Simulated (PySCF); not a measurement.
Isomers of C6H7ClO2.

All values: PBE0/pcSseg-1 (PySCF) at GFN2-xTB geometries, gas phase, one conformer each.

(1) Rank by the lowest Hirshfeld charge on any atom, highest value first.
A. `[CH3:1][CH2:2][O:3][C:4](=[O:5])[C:6]#[C:7][CH2:8][Cl:9]` with C1–C2–O3–C4 84°, C2–O3–C4–O5 1°
B. `[CH2:1]=[CH:2]/[C:3](=[CH:4]\[O:5][CH3:6])[C:7](=[O:8])[Cl:9]` with C1–C2–C3–C4 -179°, C3–C4–O5–C6 177°, C2–C3–C7–O8 4°
C. `[CH2:1]=[C:2]([Cl:3])[C@@H:4]1[O:5][C@H:6]([CH3:7])[C:8]1=[O:9]` with C1–C2–C4–O5 0°

(2) Rank by the highest Hirshfeld charge on any atom, lowest value first.
A. `[CH2:1]=[CH:2]/[C:3](=[CH:4]\[O:5][CH3:6])[C:7](=[O:8])[Cl:9]` with C1–C2–C3–C4 -179°, C3–C4–O5–C6 177°, C2–C3–C7–O8 4°
B. `[CH3:1][CH2:2][O:3][C:4](=[O:5])[C:6]#[C:7][CH2:8][Cl:9]` with C1–C2–O3–C4 84°, C2–O3–C4–O5 1°
C. `[CH2:1]=[CH:2][CH2:3]/[CH:4]=[C:5](/[Cl:6])[C:7](=[O:8])[OH:9]` with C1–C2–C3–C4 -123°, C2–C3–C4–C5 134°, C4–C5–C7–O8 8°, C5–C7–O9–H 180°
D. `[CH2:1]=[CH:2]/[C:3](=[CH:4]/[C:5](=[O:6])[Cl:7])[O:8][CH3:9]` with C1–C2–C3–C4 173°, C3–C4–C5–O6 -23°, C2–C3–O8–C9 165°

(3) Rank by the lowest IAO charge on any atom, lowest value first.
A. `[CH2:1]=[C:2]([Cl:3])[C@@H:4]1[O:5][C@H:6]([CH3:7])[C:8]1=[O:9]` with C1–C2–C4–O5 0°
B. `[CH2:1]=[CH:2][CH2:3]/[CH:4]=[C:5](/[Cl:6])[C:7](=[O:8])[OH:9]` with C1–C2–C3–C4 -123°, C2–C3–C4–C5 134°, C4–C5–C7–O8 8°, C5–C7–O9–H 180°
C. `[CH2:1]=[CH:2]/[C:3](=[CH:4]/[C:5](=[O:6])[Cl:7])[O:8][CH3:9]` with C1–C2–C3–C4 173°, C3–C4–C5–O6 -23°, C2–C3–O8–C9 165°
D. `[CH2:1]=[CH:2]/[C:3](=[CH:4]\[O:5][CH3:6])[C:7](=[O:8])[Cl:9]` with C1–C2–C3–C4 -179°, C3–C4–O5–C6 177°, C2–C3–C7–O8 4°

## Answers

(1) B (-0.186 e), C (-0.212 e), A (-0.241 e).

(2) D (+0.159 e), A (+0.170 e), C (+0.202 e), B (+0.216 e).

(3) B (-0.467 e), A (-0.430 e), C (-0.386 e), D (-0.360 e).

All values together:

```csv
SMILES,μ (D),HOMO (eV),LUMO (eV),lowest IAO charge (e),highest IAO charge (e),lowest Hirshfeld charge (e),highest Hirshfeld charge (e)
C=C/C(=C\OC)C(=O)Cl,5.67,-6.77,-1.81,-0.360 (O),+0.362 (C),-0.186 (O),+0.170 (C)
C=CC/C=C(/Cl)C(=O)O,0.72,-7.55,-1.68,-0.467 (O),+0.517 (C),-0.251 (O),+0.202 (C)
C=C/C(=C/C(=O)Cl)OC,4.06,-7.38,-2.30,-0.386 (O),+0.349 (C),-0.203 (O),+0.159 (C)
C=C(Cl)[C@@H]1O[C@H](C)C1=O,2.37,-7.30,-1.26,-0.430 (C),+0.381 (C),-0.212 (O),+0.162 (C)
CCOC(=O)C#CCCl,1.82,-8.17,-1.67,-0.440 (O),+0.511 (C),-0.241 (O),+0.216 (C)
```

Conformers: `[CH2:1]=[CH:2]/[C:3](=[CH:4]\[O:5][CH3:6])[C:7](=[O:8])[Cl:9]` with C1–C2–C3–C4 -179°, C3–C4–O5–C6 177°, C2–C3–C7–O8 4°; `[CH2:1]=[CH:2][CH2:3]/[CH:4]=[C:5](/[Cl:6])[C:7](=[O:8])[OH:9]` with C1–C2–C3–C4 -123°, C2–C3–C4–C5 134°, C4–C5–C7–O8 8°, C5–C7–O9–H 180°; `[CH2:1]=[CH:2]/[C:3](=[CH:4]/[C:5](=[O:6])[Cl:7])[O:8][CH3:9]` with C1–C2–C3–C4 173°, C3–C4–C5–O6 -23°, C2–C3–O8–C9 165°; `[CH2:1]=[C:2]([Cl:3])[C@@H:4]1[O:5][C@H:6]([CH3:7])[C:8]1=[O:9]` with C1–C2–C4–O5 0°; `[CH3:1][CH2:2][O:3][C:4](=[O:5])[C:6]#[C:7][CH2:8][Cl:9]` with C1–C2–O3–C4 84°, C2–O3–C4–O5 1°.

Timing: 5 timed runs behind this (PBE0/pcSseg-1 NMR shielding; inputs of 16 atoms) took 29 s to 3.7 min of wall time each (median 89 s), on one thread of Arm Neoverse V1 or Intel Xeon at 2.5 GHz (where recorded). Some hosts were shared with other jobs.
